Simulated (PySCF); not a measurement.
H4Cl4Ga2N2, singlet, geometry from GFN2-xTB (such geometries of metal compounds can be far from the true shape), with bond 5-3 at 2.0 times its length; DF-PBE0/3-21G (PySCF).

PySCF was given this input:
```python
from pyscf import gto, scf, dft

mol = gto.Mole()
mol.atom = '''
    Ga    1.43920067   -0.03095582   -0.00387373
    Ga   -1.43919469    0.03098171    0.00553196
    N     0.03113864    1.44933802   -0.01478942
    H     0.04139656    2.05141753   -0.84034859
    H     0.06303804    2.68457532    1.61311516
    Cl    2.38756863   -0.02236163    1.84162503
    Cl    2.35814627   -0.07985367   -1.86329403
    N    -0.03108137   -1.44908992    0.03068180
    H    -0.04721975   -2.07664370   -0.77558659
    H    -0.04109637   -2.04099934    0.86360946
    Cl   -2.37423959    0.08010331    1.85718512
    Cl   -2.37151971    0.02191963   -1.84783897
'''
mol.basis = '3-21g'
mol.verbose = 4
mol.build()

mf = dft.RKS(mol)
mf.xc = 'pbe0'
mf.DIIS = scf.EDIIS
mf = mf.density_fit(auxbasis='def2-universal-jkfit')
mf.kernel()
```

Task: Write the output that PySCF gives for this input, abridged.

Result: 
```
PySCF version 2.14.0

[INPUT] verbose = 4
[INPUT] num. atoms = 12
[INPUT] num. electrons = 148
[INPUT] charge = 0
[INPUT] spin (= nelec alpha-beta = 2S) = 0
[INPUT] symmetry False subgroup None
[INPUT] Mole.unit = angstrom
[INPUT] Symbol           X                Y                Z      unit          X                Y                Z       unit  Magmom
[...]
nuclear repulsion = 1662.0808154863
number of shells = 66
number of NR pGTOs = 258
number of NR cGTOs = 122
basis = 3-21g
ecp = {}

******** <class 'pyscf.df.df_jk.DFRKS'> ********
method = DFRKS
initial guess = minao
damping factor = 0
level_shift factor = 0
DIIS = <class 'pyscf.scf.diis.EDIIS'>
diis_start_cycle = 1
diis_space = 8
diis_damp = 0
SCF conv_tol = 1e-09
SCF conv_tol_grad = None
SCF max_cycles = 50
direct_scf = False
XC library pyscf.dft.libxc version 7.1.2
    S. Lehtola, C. Steigemann, M. J. T. Oliveira, and M. A. L. Marques,  SoftwareX 7, 1–5 (2018)
XC functionals = pbe0
    C. Adamo and V. Barone,  J. Chem. Phys. 110, 6158 (1999)
    M. Ernzerhof and G. E. Scuseria,  J. Chem. Phys. 110, 5029 (1999)
radial grids:
    Treutler-Ahlrichs [JCP 102, 346 (1995); DOI:10.1063/1.469408] (M4) radial grids

becke partition: Becke, JCP 88, 2547 (1988); DOI:10.1063/1.454033
pruning grids: <function nwchem_prune>
grids dens level: 3
symmetrized grids: False
atomic radii adjust function: <function treutler_atomic_radii_adjust>
small_rho_cutoff = 0
Set gradient conv threshold to 3.16228e-05
Initial guess from minao.
tot grids = 184368
******** <class 'pyscf.df.df.DF'> ********
auxbasis = def2-universal-jkfit
init E= -5769.27960796604
[...]
cycle= 1 E= -5772.94119523339  delta_E= -3.66  |g|= 0.568  |ddm|= 3.44
[...]
cycle= 2 E= -5772.68118454944  delta_E= 0.26  |g|= 1.06  |ddm|= 2.01
[...]
cycle= 3 E= -5772.92193326094  delta_E= -0.241  |g|= 0.709  |ddm|= 1.82
[...]
cycle= 4 E= -5773.02227113284  delta_E= -0.1  |g|= 0.374  |ddm|= 0.567
[...]
cycle= 5 E= -5773.02227109393  delta_E= 3.89e-08  |g|= 0.374  |ddm|= 2e-07
[...]
cycle= 6 E= -5773.0222710687  delta_E= 2.52e-08  |g|= 0.374  |ddm|= 1.3e-07
[...]
cycle= 7 E= -5773.02227112542  delta_E= -5.67e-08  |g|= 0.374  |ddm|= 2.92e-07
[...]
cycle= 8 E= -5773.02227112776  delta_E= -2.34e-09  |g|= 0.374  |ddm|= 1.21e-08
[...]
cycle= 9 E= -5773.02227114196  delta_E= -1.42e-08  |g|= 0.374  |ddm|= 7.3e-08
[...]
cycle= 10 E= -5773.02227112477  delta_E= 1.72e-08  |g|= 0.374  |ddm|= 8.86e-08
[...]
[...]
[...]
cycle= 22 E= -5773.01029818472  delta_E= -0.0834  |g|= 0.426  |ddm|= 0.294
[...]
cycle= 23 E= -5773.01029818141  delta_E= 3.31e-09  |g|= 0.426  |ddm|= 1.28e-08
[...]
cycle= 24 E= -5773.01029802832  delta_E= 1.53e-07  |g|= 0.426  |ddm|= 5.94e-07
[...]
cycle= 25 E= -5773.01029817258  delta_E= -1.44e-07  |g|= 0.426  |ddm|= 5.6e-07
[...]
cycle= 26 E= -5773.01029818799  delta_E= -1.54e-08  |g|= 0.426  |ddm|= 5.98e-08
[...]
cycle= 27 E= -5773.01029818718  delta_E= 8.12e-10  |g|= 0.426  |ddm|= 3.17e-09
[...]
cycle= 28 E= -5773.01029818841  delta_E= -1.24e-09  |g|= 0.426  |ddm|= 4.83e-09
[...]
cycle= 29 E= -5772.64626075346  delta_E= 0.364  |g|=  1.1  |ddm|= 1.73
[...]
cycle= 30 E= -5772.9286813003  delta_E= -0.282  |g|= 0.696  |ddm|= 1.93
[...]
cycle= 31 E= -5772.99549631711  delta_E= -0.0668  |g|= 0.48  |ddm|= 0.215
[...]
cycle= 32 E= -5772.99549635943  delta_E= -4.23e-08  |g|= 0.48  |ddm|= 1.46e-07
[...]
cycle= 33 E= -5772.99549635964  delta_E= -2.11e-10  |g|= 0.48  |ddm|= 7.54e-10
[...]
cycle= 34 E= -5772.99549636501  delta_E= -5.37e-09  |g|= 0.48  |ddm|= 1.85e-08
[...]
cycle= 35 E= -5772.99549635958  delta_E= 5.42e-09  |g|= 0.48  |ddm|= 1.87e-08
[...]
cycle= 36 E= -5772.99549635905  delta_E= 5.33e-10  |g|= 0.48  |ddm|= 1.92e-09
[...]
cycle= 37 E= -5772.99549636016  delta_E= -1.11e-09  |g|= 0.48  |ddm|= 3.91e-09
[...]
cycle= 38 E= -5772.5576575932  delta_E= 0.438  |g|= 1.21  |ddm|= 1.95
[...]
cycle= 39 E= -5772.90842407788  delta_E= -0.351  |g|= 0.745  |ddm|= 2.14
[...]
cycle= 40 E= -5772.97594015826  delta_E= -0.0675  |g|= 0.542  |ddm|= 0.196
[...]
cycle= 41 E= -5772.97594017735  delta_E= -1.91e-08  |g|= 0.542  |ddm|= 5.91e-08
[...]
cycle= 42 E= -5772.97594028386  delta_E= -1.07e-07  |g|= 0.542  |ddm|= 3.3e-07
[...]
cycle= 43 E= -5772.97594017482  delta_E= 1.09e-07  |g|= 0.542  |ddm|= 3.38e-07
[...]
cycle= 44 E= -5772.97594017694  delta_E= -2.13e-09  |g|= 0.542  |ddm|= 6.53e-09
[...]
cycle= 45 E= -5772.9759402057  delta_E= -2.88e-08  |g|= 0.542  |ddm|= 8.9e-08
[...]
cycle= 46 E= -5772.9759401788  delta_E= 2.69e-08  |g|= 0.542  |ddm|= 8.33e-08
[...]
cycle= 47 E= -5772.45436265265  delta_E= 0.522  |g|= 1.31  |ddm|=  2.2
[...]
cycle= 48 E= -5772.88681800801  delta_E= -0.432  |g|= 0.793  |ddm|= 2.37
[...]
cycle= 49 E= -5772.95313728489  delta_E= -0.0663  |g|= 0.606  |ddm|= 0.179
[...]
cycle= 50 E= -5772.95313729035  delta_E= -5.46e-09  |g|= 0.606  |ddm|= 1.53e-08
SCF not converged.
SCF energy = -5772.95313729035
```

Convergence was not reached.
